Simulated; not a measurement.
Kinetic energies: the exact non-interacting value of the Kohn-Sham orbitals and orbital-free approximations, as 100 (|E| - |E exact|)/|E exact|, negative where the magnitude is too small. Species: Cu+ [Ar] 3d10; Ne [Ne]; Be [He] 2s2; Lr2+ [Rn] 5f14 7s1; Cd44+ [He] 2s2. All-electron calculation, non-relativistic Kohn-Sham, r2SCAN, spin-polarised, spherical densities, point nucleus; meta-GGA in the generalised Kohn-Sham scheme. Program: a radial shooting solver on a logarithmic mesh with Libxc functionals. Every spin shell is full or empty, so the densities are truly spherical. Functionals are evaluated on that one density, not self-consistently.

exact (hartree): Cu+ 1639.05; Ne 128.640; Be 14.5821; Lr2+ 33556.8; Cd44+ 2805.18
Thomas-Fermi: Cu+ -6.43; Ne -8.48; Be -10.06; Lr2+ -4.24; Cd44+ -11.26
von Weizsacker: Cu+ -50.03; Ne -29.70; Be -6.25; Lr2+ -67.49; Cd44+ -13.68
TF + vW: Cu+ +43.54; Ne +61.82; Be +83.69; Lr2+ +28.28; Cd44+ +75.07
TF + vW/9: Cu+ -0.88; Ne -0.67; Be +0.35; Lr2+ -0.62; Cd44+ -1.67
TF + vW/5: Cu+ +3.56; Ne +5.58; Be +8.69; Lr2+ +2.27; Cd44+ +6.01
LC94: Cu+ -0.12; Ne -0.10; Be +0.29; Lr2+ +0.05; Cd44+ -1.60
APBEK: Cu+ -0.03; Ne +0.04; Be +0.29; Lr2+ +0.06; Cd44+ -1.57
revAPBEK: Cu+ +0.22; Ne +0.51; Be +1.12; Lr2+ +0.18; Cd44+ -0.83
Perdew 92: Cu+ -0.87; Ne -0.66; Be +0.37; Lr2+ -0.62; Cd44+ -1.65
Thakkar: Cu+ -0.55; Ne -0.14; Be +0.53; Lr2+ -0.83; Cd44+ -1.45
Pearson: Cu+ -1.33; Ne -2.48; Be -4.02; Lr2+ -0.75; Cd44+ -5.55
LKT: Cu+ +23.70; Ne +36.69; Be +54.75; Lr2+ +14.49; Cd44+ +47.76
PG1: Cu+ +18.79; Ne +30.17; Be +47.36; Lr2+ +11.27; Cd44+ +40.73
DePristo-Kress: Cu+ -0.20; Ne -0.35; Be -1.17; Lr2+ -0.19; Cd44+ -2.72
Ernzerhof: Cu+ -0.48; Ne +0.23; Be +2.51; Lr2+ -0.44; Cd44+ +0.24

Cost: 5 timed runs behind this needed 0.06 to 0.31 s of wall time each (median 0.1 s), on one thread (processor not recorded).
